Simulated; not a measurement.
Results of a calculation; reference values are marked as such.
Exchange energies: the exact (Fock) value of the Kohn-Sham orbitals and density-functional approximations, in hartree. Species: Ca [Ar] 4s2; Fr [Rn] 7s1; I35+ [Ar]; Be [He] 2s2; Cd [Kr] 4d10 5s2. Code: a radial shooting solver on a logarithmic mesh with Libxc functionals. Model: non-relativistic Kohn-Sham, exchange-only PBE, spin-polarised, spherical densities, point nucleus. Every spin shell is full or empty, so the densities are truly spherical. Functionals are evaluated on that one density, not self-consistently.

functional,Ca,Fr,I35+,Be,Cd
exact,-35.1658,-394.275,-112.230,-2.65221,-148.722
LDA,-32.578,-379.67,-104.94,-2.3038,-141.45
PBE,-34.997,-392.78,-111.79,-2.6275,-148.15
PBEsol,-34.023,-387.26,-109.05,-2.5105,-145.37
revPBE,-35.117,-393.09,-112.15,-2.6616,-148.36
OPTX,-35.222,-401.92,-113.01,-2.6540,-150.54
SOGGA,-34.012,-387.23,-109.01,-2.5066,-145.35
B86b,-35.206,-394.09,-112.41,-2.6507,-148.79
G96,-35.210,-395.96,-112.72,-2.6478,-149.29
EV93,-35.484,-391.98,-112.88,-2.7833,-148.38
APBE,-35.377,-395.02,-112.87,-2.6700,-149.26
r2SCAN,-35.160,-393.37,-112.20,-2.6464,-148.63
Tao-Mo,-35.088,-390.84,-111.78,-2.6699,-147.59
TASK,-34.084,-387.20,-109.23,-2.5972,-145.38
MVS,-35.092,-394.40,-112.07,-2.6438,-148.86

Cost: 5 timed runs behind this took 0.09 to 0.33 s of wall time each (median 0.16 s), on one thread (processor not recorded).
